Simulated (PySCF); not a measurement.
Electrostatic solvation of a mixed set.

Level: PBE0/pcSseg-1 in PySCF, non-relativistic, each on one gas-phase PBE0-D3(BJ)/def2-SVP geometry that isn't relaxed in the solvent. The solvent is an IEF-PCM continuum (Bondi radii, 1.10 Å for H, scaled by 1.2). Only the electrostatic response of the medium enters. Spin–orbit coupling is left out although an atom past zinc is present.

Task: Order them by E(solvent) − E(gas) in acetone (ε = 20.49), most negative first (kJ/mol).
A. `[CH3:1][S:2][c:3]1[cH:4][n:5][c:6]([CH3:7])[p:8][cH:9]1` with C1–S2–C3–C4 1°
B. `[SeH:1][c:2]1[cH:3][cH:4][cH:5][cH:6][cH:7]1` with H–Se1–C2–C3 180°
C. `[H]/[N:1]=[CH:2]\[SiH2:3][N:4]([SiH3:5])[SiH3:6]` with N1–C2–Si3–N4 -4°, C2–Si3–N4–Si5 -81°
D. `[CH3:1][C:2](=[O:3])[O:4][CH2:5][S@@+:6]([CH3:7])[AlH3-:8]` with C1–C2–O4–C5 170°, C2–O4–C5–S6 -126°, O4–C5–S6–C7 -63°
E. `[Cl:1][SiH:2]1[CH2:3][CH2:4][CH2:5][CH2:6]1` with Cl1–Si2–C3–C4 125°, Si2–C3–C4–C5 -33°, C3–C4–C5–C6 50°, C4–C5–C6–Si2 -39°

Result: D (-42.8), A (-22.5), B (-19.1), C (-17.2), E (-8.7).

```
                       SMILES  charge  ΔE (kJ/mol)  polarisation term (kJ/mol)  HOMO shift (eV)  dipole gas (D)  dipole solvent (D)  atoms
     CC(=O)OC[S@@+](C)[AlH3-]       0        -42.8                       -49.7            -0.35            4.80                6.13     19
                CSc1cnc(C)pc1       0        -22.5                       -25.5            +0.01            1.77                2.32     17
                [SeH]c1ccccc1       0        -19.1                       -21.6            -0.06            0.98                1.33     13
[H]/N=C\[SiH2]N([SiH3])[SiH3]       0        -17.2                       -19.7            -0.04            1.98                2.50     16
                Cl[SiH]1CCCC1       0         -8.7                       -10.1            +0.11            2.32                2.95     15
```

The polarisation term is half the interaction of the solute with the induced surface charges.

Cost: 10 timed runs behind this (PBE0/pcSseg-1 NMR shielding; inputs of 13 to 19 atoms) took 12 to 75 s of wall time each (median 30 s), on one thread of various Arm Neoverse and Intel Xeon processors (where recorded). Some hosts were shared, so the times are rough.
